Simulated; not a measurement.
fac-[Mn(NCS)3(NH3)3]- (C₃H₉MnN₆S₃⁻). Charge -1, multiplicity 4. Geometry PBE-D4/def2-SVP; atoms count from 1.

```xyz
22

Mn    0.201    0.560   -0.651
N    -0.420    1.782    0.685
C    -0.857    2.194    1.722
S    -1.458    2.675    3.167
N     0.302   -1.193   -1.818
H    -0.395   -1.915   -1.594
H     1.242   -1.637   -1.782
H     0.119   -0.904   -2.791
N     2.294    0.944   -1.197
C     2.966   -0.050   -1.216
S     3.706   -1.518   -1.199
N    -1.422   -0.798    2.677
H    -1.775   -1.424    3.414
H    -2.188   -0.720    1.991
H    -1.388    0.152    3.101
N    -0.882    1.229   -2.074
C    -1.610    1.410   -3.012
S    -2.601    1.658   -4.281
N     0.935   -0.510    0.975
H     1.576   -1.289    0.751
H     0.168   -0.821    1.626
H     1.489    0.175    1.508
```

Single mean-field runs in def2-TZVP are fitted with def2-universal-jkfit. In the quartet geometry the species has come apart into loosely held pieces. The name describes the doublet; other states may take another shape.

**Question.** Estimate the Mulliken populations from the PBE0/def2-TZVP orbitals of the program.

**Answer.** 
```
atom  charge (e)  spin (α − β)  d electrons
 Mn1        0.47          3.06         5.51
  N2       -0.16         -0.07            –
  C3        0.00          0.02            –
  S4       -0.41          0.02            –
  N5       -0.62         -0.03            –
  H6        0.25          0.00            –
  H7        0.25          0.00            –
  H8        0.28          0.00            –
  N9       -0.24         -0.03            –
 C10       -0.03          0.06            –
 S11       -0.42          0.02            –
 N12       -0.73          0.00            –
 H13        0.22          0.00            –
 H14        0.25          0.00            –
 H15        0.25          0.00            –
 N16       -0.15         -0.07            –
 C17        0.00          0.02            –
 S18       -0.40          0.03            –
 N19       -0.61         -0.04            –
 H20        0.24          0.00            –
 H21        0.30          0.00            –
 H22        0.27          0.00            –
```
Mulliken values depend strongly on the basis.

**Question.** Where does the spin sit?

**Answer.** Summed by element: Mn 3.06, N -0.24, C 0.10, S 0.07, H 0.01, of 3 unpaired in all. Largest on single atoms: Mn1 3.06, N16 -0.07, N2 -0.07.

**Question.** And the Mayer bond orders between heavy atoms (over 0.3)?

**Answer.** Mn1–N2 0.68 (1.91 Å); Mn1–N5 0.38 (2.11 Å); Mn1–N9 0.36 (2.20 Å); Mn1–N16 0.69 (1.91 Å); Mn1–N19 0.43 (2.08 Å); N2–C3 2.34 (1.20 Å); C3–S4 1.73 (1.64 Å); N9–C10 2.42 (1.20 Å); C10–S11 1.67 (1.64 Å); N16–C17 2.30 (1.20 Å); C17–S18 1.84 (1.63 Å).
